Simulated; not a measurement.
Results of a calculation; reference values are marked as such.
Og, configuration [Rn] 5f14 6d10 7s2 7p6 (a chosen configuration; the ground configuration is not known). Level of theory: scalar-relativistic Kohn-Sham, PBE, spin-polarised, spherical densities, finite nucleus; Fermi nuclear charge, rms radius 6.14 fm (estimated from 0.836 A^(1/3) + 0.57 fm) (a radial shooting solver on a logarithmic mesh with Libxc functionals).

Unscreened Slater integrals over Kohn-Sham orbitals (cm^-1). They are taken over the spin-up orbitals.

\begin{tabular}{lr}
integral & value \\ \hline
F0(7p,7p) & 73561 \\
F2(7p,7p) & 39799 \\
F0(7p,7s) & 85492 \\
G1(7p,7s) & 39899 \\
F0(7p,6d) & 90356 \\
F2(7p,6d) & 30706 \\
G1(7p,6d) & 11648 \\
G3(7p,6d) & 9835.1 \\
F0(7p,6p) & 92946 \\
F2(7p,6p) & 23245 \\
G0(7p,6p) & 3401.6 \\
G2(7p,6p) & 4807.7 \\
F0(7s,7s) & 110250 \\
F0(7s,6d) & 124290 \\
G2(7s,6d) & 40622 \\
F0(7s,6p) & 131580 \\
G1(7s,6p) & 17551 \\
F0(6d,6d) & 152120 \\
F2(6d,6d) & 82220 \\
F4(6d,6d) & 56036 \\
F0(6d,6p) & 169380 \\
F2(6d,6p) & 86653 \\
G1(6d,6p) & 99655 \\
G3(6d,6p) & 63493 \\
F0(6p,6p) & 197060 \\
F2(6p,6p) & 108270 \\
\end{tabular}

The calculation behind this took 5.1 s (wall time) on one thread (processor not recorded).
